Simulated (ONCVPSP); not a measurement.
## Cutoff test, thallium, ONCV

thallium (Tl), optimised norm-conserving Vanderbilt (ONCV), made with ONCVPSP 4.0.1 (PBE, scalar-relativistic). Core [Xe] 4f14, reference 5d10 6s2 6p1. Waves: 6s: rc 1.70 bohr, ncon 3, nbas 8, qcut 3.3 1/bohr, 3 projectors, debl 0.6 Ha; 6p: rc 3.10 bohr, ncon 3, nbas 6, qcut 3 1/bohr, 2 projectors, debl 3.6 Ha; 5d: rc 1.35 bohr, ncon 5, nbas 9, qcut 6.3 1/bohr, 3 projectors, debl 2.1 Ha; f scattering state at 0.17 Ha: rc 3.25 bohr, ncon 4, nbas 7, qcut 3.8 1/bohr, 2 projectors, debl 2 Ha. Local part: polynomial inside 1.10 bohr (lpopt 5, dvloc0 1 Ha). Core correction: none.

Task: For each optimised wave give the share of its norm inside rc, the residual kinetic energy above qcut (Ha) and the cutoffs (Ha) for errors of 10, 1, 0.1 and 0.01 mHa per electron.

Result:

```tsv
wave	norm inside rc	residual KE	10 mHa	1 mHa	0.1 mHa	0.01 mHa
6s	0.171	1.6e-03	3.8	8.6	64.7	83.9
s projector 2	0.067	1.6e-03	3.9	5.8	26.0	98.6
s projector 3	0.062	4.3e-03	4.7	6.5	10.2	114.1
6p	0.377	3.5e-05	0.8	2.0	3.9	10.3
p projector 2	0.150	5.9e-02	9.4	17.2	31.9	71.6
5d	0.545	3.8e-03	17.9	23.3	49.3	105.6
d projector 2	0.147	4.2e-03	18.0	22.8	38.8	69.4
d projector 3	0.076	6.8e-03	18.9	24.0	62.0	203.0
f projector 1	0.013	1.4e-06	0.5	1.8	4.1	5.9
f projector 2	0.256	3.6e-02	10.1	22.4	26.3	33.9
```

The occupied waves need 23 Ha and 65 Ha for 1 and 0.1 mHa. Note: ghosts flagged at negative energy: s at -132.5 eV, p at -15.7 eV; GHOST(+) flagged for s at 145.9 eV, s at 397.2 eV. A true bound ghost makes a file unfit for plane-wave use. 1 of 4 tests not solved or not reliable.

Run time: the ONCVPSP run behind this took 6.6 s on one thread (processor not recorded).
